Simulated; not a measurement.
Species: Er3+. Configuration: [Kr] 4d10 4f12 5s2 5p5 (not the ground configuration). Method: scalar-relativistic Kohn-Sham, r2SCAN, spin-polarised, spherical densities, finite nucleus; open shells are filled with parallel spins first (spin-orbit coupling, left out, can overturn this in heavy ions); meta-GGA in the generalised Kohn-Sham scheme; Fermi nuclear charge, rms radius 5.2516 fm; computed with a radial shooting solver on a logarithmic mesh with Libxc functionals.

Unscreened Slater integrals over Kohn-Sham orbitals (hartree). They are taken over the spin-up orbitals.

integral     value
F0(4f,4f)   1.1855
F2(4f,4f)  0.55195
F4(4f,4f)  0.34407
F6(4f,4f)  0.24691
F0(4f,5p)  0.74879
F2(4f,5p)  0.25725
G2(4f,5p)  0.13743
G4(4f,5p)  0.10511
F0(4f,5s)  0.84001
G3(4f,5s)  0.15904
F0(5p,5p)  0.62643
F2(5p,5p)  0.33897
F0(5p,5s)  0.66939
G1(5p,5s)  0.44851
F0(5s,5s)  0.72563

Derived for the open shells (J is the average intra-shell exchange parameter used in DFT+U). 4f: F4/F2 = 0.623, F6/F2 = 0.447, J = (286 F2 + 195 F4 + 250 F6)/6435 = 0.04455 hartree. 5p: J = F2/5 = 0.06779 hartree.

Timing: the calculation behind this took 0.25 s of wall time on one thread (processor not recorded).
